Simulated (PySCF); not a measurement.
C4H3ClNP.
Structure used (GFN2-xTB), in Å, numbered top down from 1:
```
atom  x, y, z in Å
Cl1    3.2274   -0.7567    0.0300
C2     1.5296   -0.4280    0.0168
N3     1.2107    0.8312   -0.0723
C4    -0.0477    1.2327   -0.0922
C5    -1.1489    0.3920   -0.0223
C6    -1.0194   -0.9797    0.0770
P7     0.4891   -1.8400    0.1266
H8    -0.1766    2.3043   -0.1693
H9    -2.1365    0.8303   -0.0462
H10   -1.9189   -1.5816    0.1293
```

Theory: TDDFT wB97X-D/def2-SVPD, vertical, gas phase, core orbitals frozen in the response (PySCF 2.14.0, density-fitted response routines).

Ground-to-excited transition dipoles (e·a0, same axes as the geometry; the sign carries no meaning), for the states with f of 0.002 or more among the lowest 8:

```
state  E (eV)      μx      μy     μz
   S1   4.177   0.002   0.018  0.238
   S2   4.608   0.182  -0.749  0.053
   S4   5.045  -0.776  -0.511  0.043
   S5   5.640   0.003   0.018  0.231
   S6   6.099   1.329  -0.493  0.025
   S8   6.259   0.007   0.013  0.197
```

What oscillator strength does each state have?

f = (2/3) ΔE |μ|² with ΔE in hartree (27.2114 eV).

| state | \|μ\|² (au) | \|μ\| (D) | f |
| --- | --- | --- | --- |
| S1 | 0.057 | 0.61 | 0.006 |
| S2 | 0.597 | 1.96 | 0.067 |
| S4 | 0.865 | 2.36 | 0.107 |
| S5 | 0.054 | 0.59 | 0.007 |
| S6 | 2.011 | 3.60 | 0.301 |
| S8 | 0.039 | 0.50 | 0.006 |

What is the point group, and which symmetry does each of these states have?

Cs. Polarised normal to the mirror plane, so A″: S1, S5 and S8. Polarised in the mirror plane, so A′: S2, S4 and S6.

Which bond between heavy atoms lies closest to the direction of the S6 transition dipole?

N3–C4, at 3° from it; next C6–P7 and Cl1–C2 at 9°.

What angle do the transition dipoles of S4 and S6 make?

|cos θ| = |μa·μb| / (|μa| |μb|) = 0.59, so θ ≈ 54° (taken between 0 and 90°, since the signs are arbitrary).

How is the summed strength of these states shared among x, y and z?

(2/3) Σ ΔE μα² gives 0.342 for x, 0.132 for y and 0.020 for z, 0.494 in all.

What peak molar absorption coefficient would the strongest computed level give as a lone Gaussian band 0.4 eV wide at half height?

ε(max) = 2.175×10⁸ f / FWHM, with the width in cm⁻¹. S6: 2.175×10⁸ × 0.3005 / 3226 ≈ 20000 L mol⁻¹ cm⁻¹.

Cost: about 70 s of CPU time on one thread (with the writing of density and orbital grids); the machine was shared, so the figure is rough.
